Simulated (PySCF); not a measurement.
Match the barriers

Saddle point of CH6BClO, singlet (BH₂Cl ([BH2][Cl]) + CH₄O ([CH3][OH]) → CH₅BO ([BH2][O][CH3]) + HCl; bonds formed: Cl2–H5; dative contacts that become bonds: B1–O6; bonds broken: B1–Cl2, H5–O6), PBE0-D4/def2-TZVP structure:

```
atom    x (Å)    y (Å)    z (Å)
  B1  -0.8251  -0.4114  -0.8288
 Cl2  -0.1805   1.5919  -1.7291
  H3  -0.0514  -1.2105  -1.2601
  H4  -1.9795  -0.3894  -1.1097
  H5  -0.3174   1.2259  -0.2904
  O6  -0.5028   0.1943   0.4607
  C7   0.7344  -0.1801   1.0691
  H8   1.5691   0.0051   0.3883
  H9   0.7015  -1.2389   1.3250
 H10   0.8518   0.4132   1.9749
```

Program: PySCF 2.14 with density fitting (its default auxiliary sets; JK sets also for MP2 and CCSD(T)). Basis: def2-TZVPP, with def2-QZVPP for the basis limit. Cores are frozen in the correlated methods. Extrapolation: Hartree–Fock as exp(−7.88 √X), correlation as X^−2.97. Four methods, as single points on the PBE0-D4 structures, gave these electronic barriers from the start structure: 62.1, 81.9, 94.4, 113.7 kJ/mol.

Question: The methods were, in alphabetical order, BHLYP-D4, HF, PBE0-D4, SPW92. Which gave which? (Judge from chemistry; the calculation decides.)

Answer: The calculation gives: SPW92 62.1; PBE0-D4 81.9; BHLYP-D4 94.4; HF 113.7 kJ/mol. For comparison, CCSD(T) at an estimated basis limit (MP2 extrapolated from triple and quadruple zeta, plus CCSD(T) − MP2 in triple zeta) gives 89.9 kJ/mol.

The T1 diagnostic stays at or below 0.013.

The step is the kind of ligand exchange by which a precursor binds to a hydroxyl group, or is hydrolysed, in atomic layer deposition of oxides.

Labels in which every atom is bracketed show which atoms are joined, not bond orders.

For scale, one of the runs: CCSD(T)/def2-TZVPP, 219 basis functions, launched by `OMP_NUM_THREADS=4 python run.py`. The run took 10 min on 4 CPU threads of an Arm Neoverse V1 (shared host), with 3.5 GiB of host memory at its peak.
